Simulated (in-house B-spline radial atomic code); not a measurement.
Ionisation energies along the 86-electron series, configuration 1s2 2s2 2p6 3s2 3p6 3d10 4s2 4p6 4d10 4f14 5s2 5p6 5d10 5f5/2(6) 6s2, as differences of self-consistent energies. Dirac energy differences include first-order Breit, QED and recoil terms. NIST's values go from ground level to ground level; the uncertainty of those that are theory runs from under 0.1 % in few-electron ions to several per cent in heavy many-electron ones. Computed with a radial B-spline atomic code at the basis-set limit: Dirac-Hartree-Fock, jj configuration that fills j = l - 1/2 first, finite nuclei.

For ions that NIST doesn't list, the configuration is carried over from the isoelectronic series.

A number in brackets counts the electrons of a j subshell.

| ion | configuration after | ionisation energy (eV) | IE/(q+1)² (eV) | -ε less Coulomb ΔSCF (eV) | Breit and QED recoil part (eV) | tabulated value (eV) | tabulated kind | computed minus tabulated (eV) |
| --- | --- | --- | --- | --- | --- | --- | --- | --- |
| Md15+ | [Xe] 4f14 5d10 5f5/2(5) 6s2 | 286.5 | 1.1192 | 1.3915 | 0.089667 | 307 | tabulated theory | -20.5 |
| No16+ | [Xe] 4f14 5d10 5f5/2(5) 6s2 | 317.8 | 1.0996 | 1.403 | 0.086884 | 341 | tabulated theory | -23.2 |
| Lr17+ | [Xe] 4f14 5d10 5f5/2(5) 6s2 | 350.3 | 1.0811 | 1.4144 | 0.082879 | 374 | tabulated theory | -23.7 |
| Rf18+ | [Xe] 4f14 5d10 5f5/2(5) 6s2 | 384.0 | 1.0638 | 1.4256 | 0.077678 | - | - | - |
| Db19+ | [Xe] 4f14 5d10 5f5/2(5) 6s2 | 419.0 | 1.0475 | 1.4367 | 0.071254 | - | - | - |
| Sg20+ | [Xe] 4f14 5d10 5f5/2(5) 6s2 | 455.2 | 1.0321 | 1.4474 | 0.063591 | - | - | - |
| Bh21+ | [Xe] 4f14 5d10 5f5/2(5) 6s2 | 492.5 | 1.0176 | 1.4579 | 0.054671 | - | - | - |
| Hs22+ | [Xe] 4f14 5d10 5f5/2(5) 6s2 | 531.1 | 1.0039 | 1.4682 | 0.044487 | - | - | - |
| Mt23+ | [Xe] 4f14 5d10 5f5/2(5) 6s2 | 570.8 | 0.99099 | 1.4781 | 0.032966 | - | - | - |
| Ds24+ | [Xe] 4f14 5d10 5f5/2(5) 6s2 | 611.7 | 0.97875 | 1.4878 | 0.02012 | - | - | - |
| Rg25+ | [Xe] 4f14 5d10 5f5/2(5) 6s2 | 653.8 | 0.96715 | 1.4972 | 0.0059247 | - | - | - |
| Cn26+ | [Xe] 4f14 5d10 5f5/2(5) 6s2 | 697.0 | 0.95614 | 1.5063 | -0.0097056 | - | - | - |
| Fl28+ | [Xe] 4f14 5d10 5f5/2(5) 6s2 | 787.0 | 0.93575 | - | -0.045407 | - | - | - |
| Mc29+ | [Xe] 4f14 5d10 5f5/2(5) 6s2 | 833.7 | 0.92628 | - | -0.065564 | - | - | - |
| Lv30+ | [Xe] 4f14 5d10 5f5/2(5) 6s2 | 881.5 | 0.91726 | - | -0.087365 | - | - | - |
| Ts31+ | [Xe] 4f14 5d10 5f5/2(5) 6s2 | 930.5 | 0.90866 | - | -0.11083 | - | - | - |
| Og32+ | [Xe] 4f14 5d10 5f5/2(5) 6s2 | 980.6 | 0.90043 | - | -0.13604 | - | - | - |

Timing: 34 timed runs behind this took 0.82 to 2.8 s of wall time each (median 1.3 s), on one thread (processor not recorded).
